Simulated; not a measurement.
# Nudged elastic band run: CH6B2S

The input (input.yaml):

```yaml
crystal:
  periodic: [false, false, false]
  atoms:
    - { symbol: B, position_ang: [-0.785996, 1.302487, -0.083798] }
    - { symbol: C, position_ang: [-0.377271, -0.028563, 0.616678] }
    - { symbol: B, position_ang: [1.019772, -0.442533, 0.021424] }
    - { symbol: S, position_ang: [1.313939, -1.810809, -1.094765] }
    - { symbol: H, position_ang: [-1.662635, 1.329111, -0.915] }
    - { symbol: H, position_ang: [-0.201643, 2.329361, 0.168048] }
    - { symbol: H, position_ang: [-0.160682, 0.202513, 1.678731] }
    - { symbol: H, position_ang: [-1.130899, -0.825713, 0.534301] }
    - { symbol: H, position_ang: [2.019544, 0.182092, 0.273505] }
    - { symbol: H, position_ang: [0.049071, -2.289145, -1.196124] }
basis:
  gaussian: { orbitals: def2-SVP }
hamiltonian:
  xc: b3lyp
neb:
  order_check: false
  images: 5
  f_tol: 0.03
  max_iterations: 60
  initial_path: idpp
  final_atoms:
    - { symbol: B, position_ang: [-0.51682685, 1.41837382, 0.17015338] }
    - { symbol: C, position_ang: [-0.56991784, -0.11644773, 0.43697511] }
    - { symbol: B, position_ang: [0.23403483, -0.80154634, -0.72972593] }
    - { symbol: S, position_ang: [1.85220663, -1.55214979, -0.58012741] }
    - { symbol: H, position_ang: [-1.13864267, 1.90133389, -0.74602078] }
    - { symbol: H, position_ang: [0.1725939, 2.14657779, 0.84429814] }
    - { symbol: H, position_ang: [-0.20560053, -0.40586612, 1.43394129] }
    - { symbol: H, position_ang: [-1.61439311, -0.4530431, 0.28452858] }
    - { symbol: H, position_ang: [-0.19826665, -0.83881544, -1.85435494] }
    - { symbol: H, position_ang: [2.06801229, -1.34961598, 0.74333256] }
```

Command:

```bash
$ dft run input.yaml --threads 1 --pin off --max-ram 2048MiB --backend cpu --events-out ev --progress --plain --runs-dir out
```

Output, in part (warnings, iteration lines, the closing report on the highest movable image, with atoms numbered from 0):

```
NEB end point (image 0): max|allowed force component| = 7.014e-3 eV/Å (the criterion of neb.relax_end_points is 1.000e-2)
NEB end point (image 6): max|allowed force component| = 9.824e-3 eV/Å (the criterion of neb.relax_end_points is 1.000e-2)
NEB iter   1: max|band force component| = 1.294e0 eV/Å  barrier→ = 0.3393 eV  barrier← = 0.3392 eV  Δτ_max = 0.1492 Å  (175 SCF iters)
NEB iter   2: max|band force component| = 1.341e0 eV/Å  barrier→ = 0.2236 eV  barrier← = 0.2235 eV  Δτ_max = 0.0782 Å  (142 SCF iters)
NEB iter   3: max|band force component| = 3.927e-1 eV/Å  barrier→ = 0.1116 eV  barrier← = 0.1115 eV  CI = image 3  Δτ_max = 0.0357 Å  (147 SCF iters)
NEB iter   4: max|band force component| = 1.444e-1 eV/Å  barrier→ = 0.1017 eV  barrier← = 0.1016 eV  CI = image 3  Δτ_max = 0.0202 Å  (149 SCF iters)
NEB iter   5: max|band force component| = 5.844e-2 eV/Å  barrier→ = 0.1006 eV  barrier← = 0.1005 eV  CI = image 3  Δτ_max = 0.0075 Å  (130 SCF iters)
NEB iter   6: max|band force component| = 2.279e-2 eV/Å  barrier→ = 0.1003 eV  barrier← = 0.1002 eV  CI = image 3  Δτ_max = 0.0000 Å  (245 SCF iters)
Total energy: -13318.53905964 eV, -489.4472828118 hartree
Atom 0 at    -0.713525     1.490929    -0.008880 Å, force     0.003917     0.001488    -0.000681 eV/Å
Atom 1 at    -0.540184    -0.016606     0.306477 Å, force     0.001346    -0.019306     0.008073 eV/Å
Atom 2 at     0.851896    -0.409337    -0.356874 Å, force    -0.017235    -0.000787    -0.007569 eV/Å
Atom 3 at     1.575960    -2.045385    -0.309245 Å, force     0.002480    -0.000872     0.006401 eV/Å
Atom 4 at    -1.237266     1.852551    -1.037065 Å, force     0.004529     0.001015    -0.001662 eV/Å
Atom 5 at    -0.255462     2.333997     0.727033 Å, force     0.002696     0.002209    -0.002219 eV/Å
Atom 6 at    -0.461933    -0.261124     1.381391 Å, force    -0.003792     0.004413    -0.004704 eV/Å
Atom 7 at    -1.305292    -0.675988    -0.142279 Å, force     0.006150     0.005210     0.003624 eV/Å
Atom 8 at     1.550202     0.369480    -0.962059 Å, force    -0.003334     0.009232     0.002557 eV/Å
Atom 9 at     0.618804    -2.689716     0.404503 Å, force     0.003243    -0.002602    -0.003820 eV/Å
Dipole moment:    -0.162160    -0.256133     0.160878 e Å
```

It converged. A vibrational analysis at the climbing image gives one clearly imaginary mode, 101i cm⁻¹: a first-order saddle point.

Final band (atoms are numbered from 1 in the order of the input):

```
image  path coordinate (Å)  energy (kJ/mol)  dihedral H8–C2–B3–S4 (°)
    0                 0.00              0.0                        17
    1                 0.92              1.9                        -6
    2                 1.84              6.9                       -31
    3                 2.76              9.7                       -58
    4                 3.68              6.8                       -86
    5                 4.61              1.8                      -113
    6                 5.54              0.0                      -139
```

Time of the run: 110 s on 1 thread of Arm Neoverse V2, with other jobs on the host, peak memory 0.17 GiB.
